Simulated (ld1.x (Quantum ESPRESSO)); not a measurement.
# Building the TM potential for molybdenum (Mo) (LDA (PZ), scalar-relativistic).

Input for ld1.x (Quantum ESPRESSO) 7.5:

```
&input
   title='Mo', zed=42., rel=1, dft='PZ', iswitch=3,
   config='[Kr] 4d5 5s1 5p0',
   nld=3, rlderiv=2.65, eminld=-5.0, emaxld=5.0, deld=0.02
 /
 &inputp
   pseudotype=2, tm=.true., lloc=0,
   nlcc=.true., rcore=1.55,
   file_pseudopw='Mo.UPF', file_wfcaegen='ae.wfc', file_wfcncgen='nc.wfc', file_beta='beta', file_chi='chi'
 /
3
4P  2  1   6.00   0.00  1.70  1.70  0.0
4D  3  2   5.00   0.00  2.30  2.30  0.0
5S  1  0   1.00   0.00  2.45  2.45  0.0
 &test
   configts(1)='4p6 4d5 5s1 5p0'
 /
```

Command:

```bash
ld1.x < Mo.in > Mo.out
```

Resulting log (shortened: banner, matrices, multipoles, cross overlaps and the repeated all-electron block are left out):

```
Program LD1 v.7.5
     --------------------------- All-electron run ----------------------------

     Mo
     scalar relativistic calculation

     atomic number is 42.00
     dft =PZ   lsd =0 sic =0 latt =0  beta=0.20 tr2=1.0E-14
     Exchange-correlation= PZ
                           (   1   1   0   0   0   0   0)
     mesh =1229 r(mesh) = 100.71859 a.u. xmin = -7.00 dx = 0.01250
     1 Ry =  13.60569312 eV, c = 137.03599908

     n l     nl                  e(Ry)          e(Ha)          e(eV)
     1 0     1S 1( 2.00)     -1454.9210      -727.4605    -19795.2089
     2 0     2S 1( 2.00)      -205.5373      -102.7687     -2796.4780
     2 1     2P 1( 6.00)      -183.8859       -91.9429     -2501.8949
     3 0     3S 1( 2.00)       -34.9437       -17.4719      -475.4333
     3 1     3P 1( 6.00)       -27.8490       -13.9245      -378.9046
     4 0     4S 1( 2.00)        -4.7350        -2.3675       -64.4234
     4 1     4P 1( 6.00)        -2.8362        -1.4181       -38.5886
     3 2     3D 1(10.00)       -16.2667        -8.1333      -221.3197
     4 2     4D 1( 5.00)        -0.2893        -0.1446        -3.9355
     5 0     5S 1( 1.00)        -0.3182        -0.1591        -4.3294
     5 1     5P 1( 0.00)        -0.0856        -0.0428        -1.1646

     final scf error:  1.6E-15 reached in  25 iterations

     Etot =   -8088.835692 Ry,   -4044.417846 Ha, -110054.216145 eV

     Ekin =    8337.855081 Ry,    4168.927541 Ha,  113442.297540 eV
     Encl =  -19502.610958 Ry,   -9751.305479 Ha, -265346.539798 eV
     Eh   =    3314.330119 Ry,    1657.165059 Ha,   45093.758502 eV
     Exc  =    -238.409933 Ry,    -119.204967 Ha,   -3243.732389 eV

     normalization and overlap integrals

     s(1S/1S) =  1.000000  <r> =   0.0352  <r2> =    0.0017  r(max) =   0.0229
     s(2S/2S) =  1.000000  <r> =   0.1539  <r2> =    0.0279  r(max) =   0.1303
     s(2P/2P) =  1.000000  <r> =   0.1340  <r2> =    0.0219  r(max) =   0.1041
     s(3S/3S) =  1.000000  <r> =   0.4297  <r2> =    0.2116  r(max) =   0.3819
     s(3P/3P) =  1.000000  <r> =   0.4312  <r2> =    0.2165  r(max) =   0.3771
     s(4S/4S) =  1.000000  <r> =   1.1060  <r2> =    1.3889  r(max) =   0.9874
     s(4P/4P) =  1.000000  <r> =   1.2369  <r2> =    1.7592  r(max) =   1.0643
     s(3D/3D) =  1.000000  <r> =   0.4156  <r2> =    0.2078  r(max) =   0.3206
     s(4D/4D) =  1.000000  <r> =   2.0033  <r2> =    5.0833  r(max) =   1.3838
     s(5S/5S) =  1.000000  <r> =   3.5465  <r2> =   14.4733  r(max) =   2.9295
     s(5P/5P) =  1.000000  <r> =   5.1486  <r2> =   31.2714  r(max) =   4.0545

     ------------------------ End of All-electron run ------------------------

     --------------------- Generating NC pseudopotential ---------------------

      Generating local pot.: lloc=0, matching radius rcloc =   2.4500

      Computing core charge for nlcc:

       r > 1.57 : true rho core
       r < 1.57 : rho core = a sin(br)/r    a=   1.19  b=   1.72

      Integrated core pseudo-charge :   1.38

      Wfc   4P  rcut= 1.711  Using Troullier-Martins method

      Wfc   4D  rcut= 2.310  Using Troullier-Martins method

     ------------------- End of pseudopotential generation -------------------

     Computing logarithmic derivative in   2.63425
     Computing logarithmic derivative in   2.63425
     Computing the partial wave expansion
       no projector for channel:   0
     R is outside the sphere for l=    1 j= 0.00
     R is outside the sphere for l=    2 j= 0.00

     ---------------------- Testing the pseudopotential ----------------------

     Mo
     scalar relativistic calculation

     atomic number is 42.00   valence charge is 12.00
     dft =PZ   lsd =0 sic =0 latt =0  beta=0.20 tr2=1.0E-14
     mesh =1229 r(mesh) = 100.71859 xmin = -7.00 dx = 0.01250

     n l     nl             e AE (Ry)        e PS (Ry)    De AE-PS (Ry)
     2 1     4P   1( 6.00)       -2.83621       -2.83622        0.00001
     3 2     4D   1( 5.00)       -0.28925       -0.28925        0.00000
     1 0     5S   1( 1.00)       -0.31821       -0.31821        0.00000
     3 1     5P   1( 0.00)       -0.08560       -0.05865       -0.02695  !

     eps = 5.7E-15  iter =  9

     Etot =   -8088.835692 Ry,   -4044.417846 Ha, -110054.216145 eV
     Etotps =   -94.556939 Ry,     -47.278469 Ha,   -1286.512689 eV

     Ekin =      39.592024 Ry,      19.796012 Ha,     538.676924 eV
     Encl =    -135.885895 Ry,     -67.942948 Ha,   -1848.821790 eV
     Ehrt =      77.796812 Ry,      38.898406 Ha,    1058.479549 eV
     Ecxc =     -13.796089 Ry,      -6.898045 Ha,    -187.705359 eV
     (Ecc =      -0.946879 Ry,      -0.473439 Ha,     -12.882940 eV)
     Epseu=     -62.263790 Ry,     -31.131895 Ha,    -847.142013 eV

     ---------------------- End of pseudopotential test ----------------------
```

Generation and configuration tests took about 2.3 s on one core of a shared server CPU.

Transferability test of the new file with ld1.x, input:

```
&input
   title='Mo', zed=42., rel=1, dft='PZ', iswitch=2,
   config='[Kr] 4d5 5s1 5p0'
 /
 &test
   file_pseudo='Mo.UPF', nconf=10,
   configts(1)='4p6 4d5 5s1 5p0',
   configts(2)='4p6 4d5 5s0 5p0',
   configts(3)='4p6 4d4 5s0 5p0',
   configts(4)='4p6 4d3 5s0 5p0',
   configts(5)='4p6 4d5 5s0 5p1',
   configts(6)='4p6 4d5 5s0.5 5p0',
   configts(7)='4p6 4d4 5s2 5p0',
   configts(8)='4p6 4d4 5s1 5p0',
   configts(9)='4p6 4d5 5s1 5p0', lsdts(9)=1,
   configts(10)='4p6 4d5 5s0 5p0', lsdts(10)=1
 /
```

```bash
ld1.x < Mo.test.in > Mo.test.out
```

Pseudopotential blocks of its output, shortened (energy terms left out):

```
     ---------------------- Testing the pseudopotential ----------------------

     n l     nl             e AE (Ry)        e PS (Ry)    De AE-PS (Ry)
     2 1     4P   1( 6.00)       -2.83621       -2.83622        0.00001
     3 2     4D   1( 5.00)       -0.28925       -0.28925        0.00000
     1 0     5S   1( 1.00)       -0.31821       -0.31821        0.00000
     3 1     5P   1( 0.00)       -0.08560       -0.05865       -0.02695  !

     eps = 5.3E-15  iter =  9

     Etot =   -8088.835692 Ry,   -4044.417846 Ha, -110054.216145 eV
     Etotps =   -94.556939 Ry,     -47.278469 Ha,   -1286.512689 eV

     ---------------------- End of pseudopotential test ----------------------

          ---------------------- Testing the pseudopotential ----------------------

     n l     nl             e AE (Ry)        e PS (Ry)    De AE-PS (Ry)
     2 1     4P   1( 6.00)       -3.34127       -3.33709       -0.00418
     3 2     4D   1( 5.00)       -0.78364       -0.78312       -0.00052
     1 0     5S   1( 0.00)       -0.74605       -0.74758        0.00152
     3 1     5P   1( 0.00)       -0.44623       -0.38990       -0.05634  !

     eps = 1.0E-15  iter =  7

     Etot =   -8088.307543 Ry,   -4044.153771 Ha, -110047.030311 eV
     Etotps =   -94.028079 Ry,     -47.014039 Ha,   -1279.317185 eV
     dEtot_ae =       0.528149 Ry
     dEtot_ps =       0.528860 Ry,   Delta E=      -0.000711 Ry

     ---------------------- End of pseudopotential test ----------------------

          ---------------------- Testing the pseudopotential ----------------------

     n l     nl             e AE (Ry)        e PS (Ry)    De AE-PS (Ry)
     2 1     4P   1( 6.00)       -4.18173       -4.19474        0.01301  !
     3 2     4D   1( 4.00)       -1.54772       -1.55562        0.00790  !
     1 0     5S   1( 0.00)       -1.32339       -1.32758        0.00419
     3 1     5P   1( 0.00)       -0.94261       -0.83618       -0.10643  !

     eps = 2.2E-16  iter =  9

     Etot =   -8087.153415 Ry,   -4043.576708 Ha, -110031.327610 eV
     Etotps =   -92.870634 Ry,     -46.435317 Ha,   -1263.569352 eV
     dEtot_ae =       1.682276 Ry
     dEtot_ps =       1.686304 Ry,   Delta E=      -0.004028 Ry

     ---------------------- End of pseudopotential test ----------------------

          ---------------------- Testing the pseudopotential ----------------------

     n l     nl             e AE (Ry)        e PS (Ry)    De AE-PS (Ry)
     2 1     4P   1( 6.00)       -5.15483       -5.18843        0.03360  !
     3 2     4D   1( 3.00)       -2.43358       -2.45057        0.01699  !
     1 0     5S   1( 0.00)       -1.97954       -1.99363        0.01409  !
     3 1     5P   1( 0.00)       -1.52382       -1.35281       -0.17101  !

     eps = 6.0E-15  iter =  8

     Etot =   -8085.171789 Ry,   -4042.585894 Ha, -110004.366206 eV
     Etotps =   -90.876216 Ry,     -45.438108 Ha,   -1236.433907 eV
     dEtot_ae =       3.663903 Ry
     dEtot_ps =       3.680723 Ry,   Delta E=      -0.016820 Ry

     ---------------------- End of pseudopotential test ----------------------

          ---------------------- Testing the pseudopotential ----------------------

     n l     nl             e AE (Ry)        e PS (Ry)    De AE-PS (Ry)
     2 1     4P   1( 6.00)       -2.93613       -2.97096        0.03483  !
     3 2     4D   1( 5.00)       -0.38214       -0.41721        0.03507  !
     1 0     5S   1( 0.00)       -0.38510       -0.41158        0.02648  !
     3 1     5P   1( 1.00)       -0.13934       -0.12607       -0.01327  !

     eps = 2.9E-15  iter = 18

     Etot =   -8088.597221 Ry,   -4044.298611 Ha, -110050.971589 eV
     Etotps =   -94.286042 Ry,     -47.143021 Ha,   -1282.826955 eV
     dEtot_ae =       0.238471 Ry
     dEtot_ps =       0.270896 Ry,   Delta E=      -0.032426 Ry

     ---------------------- End of pseudopotential test ----------------------

          ---------------------- Testing the pseudopotential ----------------------

     n l     nl             e AE (Ry)        e PS (Ry)    De AE-PS (Ry)
     2 1     4P   1( 6.00)       -3.07739       -3.07522       -0.00217
     3 2     4D   1( 5.00)       -0.52650       -0.52610       -0.00041
     1 0     5S   1( 0.50)       -0.52629       -0.52683        0.00054
     3 1     5P   1( 0.00)       -0.25914       -0.21783       -0.04131  !

     eps = 2.0E-15  iter =  9

     Etot =   -8088.625224 Ry,   -4044.312612 Ha, -110051.352582 eV
     Etotps =   -94.346306 Ry,     -47.173153 Ha,   -1283.646893 eV
     dEtot_ae =       0.210468 Ry
     dEtot_ps =       0.210632 Ry,   Delta E=      -0.000164 Ry

     ---------------------- End of pseudopotential test ----------------------

          ---------------------- Testing the pseudopotential ----------------------

     n l     nl             e AE (Ry)        e PS (Ry)    De AE-PS (Ry)
     2 1     4P   1( 6.00)       -3.02422       -3.03969        0.01547  !
     3 2     4D   1( 4.00)       -0.42621       -0.43181        0.00561  !
     1 0     5S   1( 2.00)       -0.37345       -0.37215       -0.00130
     3 1     5P   1( 0.00)       -0.11384       -0.07691       -0.03693  !

     eps = 2.3E-15  iter = 12

     Etot =   -8088.825501 Ry,   -4044.412751 Ha, -110054.077496 eV
     Etotps =   -94.543518 Ry,     -47.271759 Ha,   -1286.330097 eV
     dEtot_ae =       0.010191 Ry
     dEtot_ps =       0.013420 Ry,   Delta E=      -0.003230 Ry

     ---------------------- End of pseudopotential test ----------------------

          ---------------------- Testing the pseudopotential ----------------------

     n l     nl             e AE (Ry)        e PS (Ry)    De AE-PS (Ry)
     2 1     4P   1( 6.00)       -3.56493       -3.57763        0.01270  !
     3 2     4D   1( 4.00)       -0.95358       -0.95892        0.00533  !
     1 0     5S   1( 1.00)       -0.82979       -0.82954       -0.00025
     3 1     5P   1( 0.00)       -0.50824       -0.43866       -0.06958  !

     eps = 4.9E-15  iter =  9

     Etot =   -8088.228436 Ry,   -4044.114218 Ha, -110045.954010 eV
     Etotps =   -93.947291 Ry,     -46.973646 Ha,   -1278.218011 eV
     dEtot_ae =       0.607256 Ry
     dEtot_ps =       0.609648 Ry,   Delta E=      -0.002392 Ry

     ---------------------- End of pseudopotential test ----------------------

          ---------------------- Testing the pseudopotential ----------------------

     n l     nl             e AE (Ry)        e PS (Ry)    De AE-PS (Ry)
     2 1     4P   1( 3.00)       -2.87852       -2.88075        0.00223
     3 2     4D   1( 5.00)       -0.34200       -0.34248        0.00048
     1 0     5S   1( 1.00)       -0.35557       -0.35554       -0.00003
     3 1     5P   1( 0.00)       -0.10433       -0.07045       -0.03389  !
     2 1     4P   2( 3.00)       -2.68471       -2.66181       -0.02290  !
     3 2     4D   2( 0.00)       -0.12641       -0.11354       -0.01287  !
     1 0     5S   2( 0.00)       -0.19007       -0.18723       -0.00284
     3 1     5P   2( 0.00)       -0.01706       -0.00702       -0.01004  !

     eps = 4.2E-15  iter = 12

     Etot =   -8089.124077 Ry,   -4044.562038 Ha, -110058.139824 eV
     Etotps =   -94.863690 Ry,     -47.431845 Ha,   -1290.686258 eV
     dEtot_ae =      -0.288385 Ry
     dEtot_ps =      -0.306752 Ry,   Delta E=       0.018367 Ry

     ---------------------- End of pseudopotential test ----------------------

          ---------------------- Testing the pseudopotential ----------------------

     n l     nl             e AE (Ry)        e PS (Ry)    De AE-PS (Ry)
     2 1     4P   1( 3.00)       -3.39819       -3.39769       -0.00051
     3 2     4D   1( 5.00)       -0.84683       -0.84782        0.00099
     1 0     5S   1( 0.00)       -0.78507       -0.78748        0.00241
     3 1     5P   1( 0.00)       -0.46936       -0.40519       -0.06417  !
     2 1     4P   2( 3.00)       -3.20057       -3.17422       -0.02634  !
     3 2     4D   2( 0.00)       -0.63837       -0.62529       -0.01309  !
     1 0     5S   2( 0.00)       -0.64123       -0.63879       -0.00244
     3 1     5P   2( 0.00)       -0.37434       -0.33141       -0.04292  !

     eps = 9.2E-15  iter = 18

     Etot =   -8088.556758 Ry,   -4044.278379 Ha, -110050.421055 eV
     Etotps =   -94.295280 Ry,     -47.147640 Ha,   -1282.952636 eV
     dEtot_ae =       0.278934 Ry
     dEtot_ps =       0.261659 Ry,   Delta E=       0.017275 Ry

     ---------------------- End of pseudopotential test ----------------------
```
